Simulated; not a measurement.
Reaction (substitution at a C–B bond): `CBCN` + `N=CO` → `N=COCN` + `BC`

Program: an electronic-structure code. Geometries: PBE0-D4/def2-TZVP. ΔE: electronic, gas phase. CCSD(T)/CBS is the MP2 limit (def2-TZVPP, def2-QZVPP) plus CCSD(T) − MP2 in def2-TZVPP, frozen cores. This one scheme is used for every species. DFT in def2-TZVPP. B3LYP here is the variant with VWN-RPA as its local correlation; programs differ in this. Each species was taken in one conformer, which may not be the lowest.

`CBCN`:

Cartesian coordinates in Å:
```
C -1.204 -1.253 0.715
B 0.110 -0.638 0.148
C 0.201 0.854 -0.281
N 1.533 1.382 -0.509
H -2.076 -0.595 0.681
H -1.017 -1.504 1.769
H -1.452 -2.207 0.240
H 1.074 -1.349 0.011
H -0.465 0.882 -1.173
H -0.327 1.476 0.454
H 1.517 2.238 -1.048
H 2.106 0.714 -1.007
```

`N=CO`:

```xyz
6

N     0.530   -0.841   -0.295
C     0.099    0.257    0.142
O    -1.188    0.603    0.050
H     1.528   -0.934   -0.140
H     0.673    1.046    0.633
H    -1.641   -0.130   -0.390
```

`N=COCN`:

Cartesian coordinates in Å:
```
N 2.068 0.057 1.008
C 1.392 0.971 0.459
O 0.188 0.937 -0.128
C -0.490 -0.328 -0.166
N -1.730 -0.163 -0.816
H 1.610 -0.850 0.994
H 1.787 1.985 0.416
H -0.614 -0.671 0.868
H 0.155 -1.038 -0.695
H -2.544 -0.275 -0.238
H -1.823 -0.625 -1.702
```

`BC`:

Cartesian coordinates in Å:
```
B 0.362 0.488 -0.636
C -0.311 -0.306 0.511
H -0.168 0.591 -1.706
H 1.456 0.958 -0.501
H -1.400 -0.357 0.465
H 0.045 -1.339 0.349
H 0.016 -0.035 1.517
```

```tsv
level	ΔE (kJ/mol)	difference from CCSD(T)/CBS
PBE-D4	82.0	0.6
r2SCAN-D4	80.6	-0.8
PBE0-D4	83.4	2.0
B3LYP-D4	76.8	-4.6
ωB97X-V	76.1	-5.3
ωB97M-V	81.0	-0.4
B2PLYP	77.3	-4.1
PBE	82.3	0.9
r2SCAN	80.7	-0.7
PBE0	83.7	2.3
B3LYP	77.3	-4.1
HF/def2-TZVPP	71.9	-9.5
MP2/def2-TZVPP	80.9	-0.5
SCS-MP2/def2-TZVPP	76.4	-5.0
CCSD/def2-TZVPP	79.4	-2.0
CCSD(T)/def2-TZVPP	78.1	-3.3
HF/def2-QZVPP	72.1	-9.3
MP2/def2-QZVPP	83.0	1.6
SCS-MP2/def2-QZVPP	78.7	-2.7
HF/CBS(def2)	72.2	-9.2
MP2/CBS(def2)	84.3	2.9
CCSD/CBS(def2)	82.7	1.3
CCSD(T)/CBS	81.4	0
```

Largest T1 diagnostic among the species: 0.014.

In def2-TZVPP, CCSD(T) changes the Hartree–Fock value by +6.2 kJ/mol (the triples alone add −1.3 kJ/mol) and MP2 changes it by +9.0 kJ/mol.

CCSD(T)/CBS has its own doubt, a few kJ/mol and more with outer-core shells, so smaller differences from it don't rank the levels.

Wall-clock times of runs on species here (6 to 12 atoms): PBE0-D4/def2-TZVPP single point (4 runs), 0.85 to 3.5 s each on 2 to 4 threads; r2SCAN-D4/def2-TZVPP single point (4 runs), 1.8 to 6 s each on 2 to 4 threads; B97M-V/def2-TZVPP single point (3 runs), 3.1 to 12 s each on 2 threads; PBE0-D4/def2-TZVP relaxation (4 runs), 8 to 54 s each on 2 to 4 threads; CCSD(T)/def2-TZVPP single point (4 runs), 7 s to 8.6 min each on 2 to 4 threads; CCSD(T)/def2-QZVPP single point (2 runs), 6.5 s to 9.2 min each on 2 threads, plus one NVIDIA H100 GPU for one of the runs. They ran on various Arm Neoverse and Intel Xeon processors (where recorded). Some hosts and some GPUs were shared with other jobs. The program was a development build.
